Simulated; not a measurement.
A made-up structure of CH$_{4}$BClSi, closed shell:

```csv
atom,x (Å),y (Å),z (Å)
B1,0.5557,-1.0256,0.7317
C2,-0.3107,-0.2113,-0.5228
Si3,-0.3627,1.2873,-0.3866
Cl4,-1.0570,-1.0661,-1.8340
H5,-1.0307,2.1133,-1.3289
H6,0.2884,1.8681,0.7338
H7,1.0360,-0.4221,1.5848
H8,0.6996,-2.1651,0.7895
```

It is relaxed with PBE-D4/def2-SVP and then PBE0-D4/def2-TZVP. Atoms count as bonded within 1.22 times the sum of their covalent radii (H–H: 0.88 Å). The end point is not checked to be a true minimum.

Does its bonding change? (Judge from chemistry; the calculation decides.)

By the calculation: No: no bond forms or breaks.

Where it ends: The first stage lowers the energy by 2.03 eV in 8 steps. It ends as CH₄BClSi ([BH2][C]([SiH2])[Cl]):
```xyz
8
angstrom
B 0.5066 -1.0467 0.6507
C -0.2550 -0.3720 -0.4590
Si -0.3397 1.3504 -0.3401
Cl -0.9947 -1.2434 -1.7628
H -1.0326 2.2249 -1.3138
H 0.3064 2.0454 0.7875
H 0.9789 -0.3475 1.5042
H 0.6485 -2.2324 0.7008
```

Labels in which every atom is bracketed show which atoms are joined, not bond orders.

For scale, one of the runs: PBE0-D4/def2-TZVP relaxation, 160 basis functions, launched by `dft run in.yaml --threads 2 --pin off --events-out ev --progress --plain --max-ram 4352MiB`. The run took about 29 s on 2 CPU threads of an Arm Neoverse V1 (shared host).
